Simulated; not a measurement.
C4H11Al, SMILES `CC[CH2][AlH][CH3]`. The species carries charge 0 and has multiplicity 1.

| atom | x (Å) | y (Å) | z (Å) |
| --- | --- | --- | --- |
| C1 | 1.133 | 1.031 | -1.073 |
| C2 | 1.334 | -0.385 | -0.560 |
| C3 | 0.955 | -0.530 | 0.913 |
| Al4 | -0.932 | -0.211 | 1.353 |
| C5 | -2.341 | -0.252 | -0.002 |
| H6 | 1.727 | 1.744 | -0.493 |
| H7 | 1.424 | 1.131 | -2.121 |
| H8 | 0.083 | 1.336 | -0.996 |
| H9 | 2.380 | -0.676 | -0.720 |
| H10 | 0.738 | -1.074 | -1.169 |
| H11 | 1.580 | 0.130 | 1.529 |
| H12 | 1.193 | -1.544 | 1.270 |
| H13 | -1.338 | 0.046 | 2.875 |
| H14 | -1.986 | -0.552 | -0.991 |
| H15 | -2.802 | 0.738 | -0.104 |
| H16 | -3.149 | -0.932 | 0.289 |

(1) What are the harmonic wavenumbers in cm⁻¹ at PBE0-D4/def2-TZVP (finite differences of forces, unscaled)? (Estimate.)

(2) Is this a minimum?

(3) Give the ideal-gas thermochemistry at 298.15 K and 1 bar (rigid rotor, harmonic oscillator; point group C1, symmetry number 1).

(4) And at 400, 500, 600, 800 and 1000 K?

Answers

(1) The program gave: 49, 69, 97, 122, 222, 286, 378, 382, 540, 544, 571, 679, 693, 762, 801, 896, 988, 1014, 1090, 1198, 1216, 1219, 1307, 1360, 1402, 1427, 1438, 1441, 1484, 1491, 1499, 1884, 3003, 3024, 3028, 3030, 3042, 3058, 3096, 3100, 3117, 3125.

(2) Yes, all 42 modes are real.

(3) Zero-point energy 353.9 kJ/mol; H(298) − E = 379.4 kJ/mol; entropy 380.3 J/(mol·K), of which translation 164.4, rotation 113.2, vibration 102.6; G(298) − E = 266.0 kJ/mol. Modes under 100 cm⁻¹ are hindered rotations or soft bends, so the harmonic entropy is rough.

(4) 
| T (K) | H − E (kJ/mol) | S (J/mol/K) | G − E (kJ/mol) |
| --- | --- | --- | --- |
| 400 | 394.6 | 423.9 | 225.0 |
| 500 | 412.5 | 463.6 | 180.6 |
| 600 | 432.8 | 500.7 | 132.4 |
| 800 | 479.6 | 567.8 | 25.4 |
| 1000 | 532.8 | 626.9 | -94.2 |

Wall times of runs on this molecule (16 atoms): PBE0-D4/def2-TZVP relaxation, 22 s; PBE0-D4/def2-TZVP vibrational analysis, 2.2 min. They ran on 4 threads of AMD EPYC 9R45. The hosts were shared, so the times are rough. The program was a development build.
